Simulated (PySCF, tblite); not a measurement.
Isomers of C6H9OS (doublet state). Level: GFN2-xTB in tblite, geometry and Hessian alike; calculated harmonic values, unscaled, isolated species. Errors from tens to a few hundred cm⁻¹ against measured bands are possible. Modes of hydrogen on sulfur can be 10 to 20 % off. One conformer each. Open shells enter through the occupations alone, without spin polarisation, and single modes of such species can be off by tens of per cent.

Electronic energies: B3LYP/pcH-1 single points on the GFN2-xTB geometries (PySCF, gas phase).

| SMILES | electronic energy, lowest = 0 (kJ/mol) |
| --- | --- |
| C=[C][C@@H]1C[S@](=O)[C@H]1C | 229.6 |
| [H]/[C]=C\O[C@@H]1CCCS1 | 101.1 |
| O=[C]C/C=C\CCS | 0.0 |

Task: How do GFN2-xTB zero-point energies change the relative energies?

Result: 
```csv
SMILES,ZPE (kJ/mol),of it from modes above 1550 cm⁻¹,electronic (kJ/mol),"with ZPE, lowest = 0 (kJ/mol)",lowest mode (cm⁻¹),rings
O=[C]C/C=C\CCS,341.8,179.5,0.0,0.0,33,0
[H]/[C]=C\O[C@@H]1CCCS1,350.5,172.4,101.1,109.7,60,1
C=[C][C@@H]1C[S@](=O)[C@H]1C,344.6,172.1,229.6,232.4,50,1
```

The zero-point energies span 8.7 kJ/mol, from `O=[C]C/C=C\CCS` to `[H]/[C]=C\O[C@@H]1CCCS1`. The order is unchanged.

Task: And how do the electronic energies of GFN2-xTB itself compare?

Result: `O=[C]C/C=C\CCS` 0.0; `[H]/[C]=C\O[C@@H]1CCCS1` 1.4; `C=[C][C@@H]1C[S@](=O)[C@H]1C` 61.5 kJ/mol, lowest = 0. Against the energies above, taken from the same isomer `O=[C]C/C=C\CCS`, the largest difference is 168.1 kJ/mol.

Task: What do entropy and thermal enthalpy add at 298.15 K and 1 bar (rigid rotor, harmonic oscillator, one conformer each)?

Result: 
```json
{"SMILES": "O=[C]C/C=C\\CCS", "point group": "C1", "symmetry number": "1", "S (J/(mol K))": "424.8", "H − H(0) (kJ/mol)": "28.46", "ZPE + H − H(0) − TS (kJ/mol)": "243.6"}
{"SMILES": "[H]/[C]=C\\O[C@@H]1CCCS1", "point group": "C1", "symmetry number": "1", "S (J/(mol K))": "386.1", "H − H(0) (kJ/mol)": "24.97", "ZPE + H − H(0) − TS (kJ/mol)": "260.3"}
{"SMILES": "C=[C][C@@H]1C[S@](=O)[C@H]1C", "point group": "C1", "symmetry number": "1", "S (J/(mol K))": "403.1", "H − H(0) (kJ/mol)": "27.22", "ZPE + H − H(0) − TS (kJ/mol)": "251.6"}
```

S holds R ln(2S + 1) for the spin.

Wall-clock times with 17 atoms in the input: PySCF (3 runs), 1.7 to 2.2 min each. They ran on one thread of Arm Neoverse V1 or Arm Neoverse V2. The hosts were shared, so the times are rough.
